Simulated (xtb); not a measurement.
xtb input (GFN2-xTB):

```bash
xtb mol.xyz --gfn 2 --sp --chrg 0 --uhf 1
```
mol.xyz:
```
8

F      2.63514550     0.26894219     0.14483896
C      1.41433674    -0.29099766     0.21315868
C      0.31582615     0.47213502    -0.11947913
C     -0.97167388     0.02872392    -0.09319038
F     -2.01942793     0.76769224    -0.41391033
F     -1.33106023    -1.19629772     0.25670863
H      1.41926064    -1.32074368     0.53390410
H      0.46788918     1.49854565    -0.42557444
```

End of the output:

```
         :::::::::::::::::::::::::::::::::::::::::::::::::::::
         ::                     SUMMARY                     ::
         :::::::::::::::::::::::::::::::::::::::::::::::::::::
         :: total energy             -21.555908355270 Eh    ::
         :: gradient norm              0.013015910755 Eh/a0 ::
         :: HOMO-LUMO gap              3.869903456536 eV    ::
         ::.................................................::
         :: SCC energy               -21.703407501032 Eh    ::
         :: -> isotropic ES            0.026737589354 Eh    ::
         :: -> anisotropic ES          0.000601861117 Eh    ::
         :: -> anisotropic XC         -0.008668474676 Eh    ::
         :: -> dispersion             -0.003479413255 Eh    ::
         :: repulsion energy           0.147499145762 Eh    ::
         :: add. restraining           0.000000000000 Eh    ::
         :: total charge               0.000000000000 e     ::
         :::::::::::::::::::::::::::::::::::::::::::::::::::::

           -------------------------------------------------
          |                Property Printout                |
           -------------------------------------------------

    * Orbital Energies and Occupations

         #    Occupation            Energy/Eh            Energy/eV
      -------------------------------------------------------------
         1        2.0000           -0.8761123             -23.8402
       ...           ...                  ...                  ...
         6        2.0000           -0.6262235             -17.0404
         7        2.0000           -0.6116488             -16.6438
         8        2.0000           -0.6008064             -16.3488
         9        2.0000           -0.5927253             -16.1289
        10        2.0000           -0.5684045             -15.4671
        11        2.0000           -0.5517409             -15.0136
        12        2.0000           -0.5469685             -14.8838
        13        2.0000           -0.5450549             -14.8317
        14        2.0000           -0.5386965             -14.6587
        15        2.0000           -0.5178400             -14.0911
        16        2.0000           -0.4907122             -13.3530
        17        2.0000           -0.4731773             -12.8758
Note: The following floating-point exceptions are signalling: IEEE_DENORMAL
normal termination of xtb
        18        1.0000           -0.3586643              -9.7598 (HOMO)
        19                         -0.2164479              -5.8898 (LUMO)
        20                          0.0087715               0.2387
        21                          0.0440944               1.1999
        22                          0.0988216               2.6891
        23                          0.1318006               3.5865
        24                          0.2853958               7.7660
        25                          0.4470353              12.1644
        26                          0.5356646              14.5762
      -------------------------------------------------------------
                  HL-Gap            0.1422163 Eh            3.8699 eV
             Fermi-level           -0.3517384 Eh           -9.5713 eV

     #   Z          covCN         q      C6AA      α(0)
     1   9 F        0.786    -0.180    11.034     3.924
     2   6 C        2.702     0.112    25.514     8.267
     3   6 C        2.891    -0.077    29.928     8.969
     4   6 C        2.561     0.299    21.973     7.662
     5   9 F        0.787    -0.165    10.884     3.897
     6   9 F        0.787    -0.173    10.958     3.910
     7   1 H        0.926     0.077     2.012     2.218
     8   1 H        0.925     0.108     1.715     2.048

 Mol. C6AA /au·bohr⁶  :        762.808773
 Mol. C8AA /au·bohr⁸  :      17230.135711
 Mol. α(0) /au        :         40.895913

Wiberg/Mayer (AO) data.
largest (>0.10) Wiberg bond orders for each atom

 ---------------------------------------------------------------------------
     #   Z sym  total        # sym  WBO       # sym  WBO       # sym  WBO
 ---------------------------------------------------------------------------
     1   9 F    1.160 --     2 C    1.040
     2   6 C    3.682 --     3 C    1.446     1 F    1.040     7 H    0.960
                             4 C    0.166
     3   6 C    3.979 --     2 C    1.446     4 C    1.428     8 H    0.949
     4   6 C    3.675 --     3 C    1.428     5 F    1.021     6 F    1.013
                             2 C    0.166
     5   9 F    1.176 --     4 C    1.021
     6   9 F    1.168 --     4 C    1.013
     7   1 H    0.994 --     2 C    0.960
     8   1 H    0.988 --     3 C    0.949
 ---------------------------------------------------------------------------

Topologies differ in total number of bonds
Writing topology from bond orders to xtbtopo.mol

molecular dipole:
                 x           y           z       tot (Debye)
 q only:        0.172       0.059      -0.003
   full:        0.148       0.025       0.005       0.381
molecular quadrupole (traceless):
                xx          xy          yy          xz          yz          zz
 q only:       -5.582      -1.504       2.808      -0.255      -0.149       2.774
  q+dip:       -7.001      -2.103       3.488      -0.254      -0.186       3.513
   full:       -7.293      -1.993       3.141      -0.380       0.168       4.152

           -------------------------------------------------
          | TOTAL ENERGY              -21.555908355270 Eh   |
          | GRADIENT NORM               0.013015910755 Eh/α |
          | HOMO-LUMO GAP               3.869903456536 eV   |
           -------------------------------------------------

------------------------------------------------------------------------
------------------------------------------------------------------------
 total:
 SCF:
```
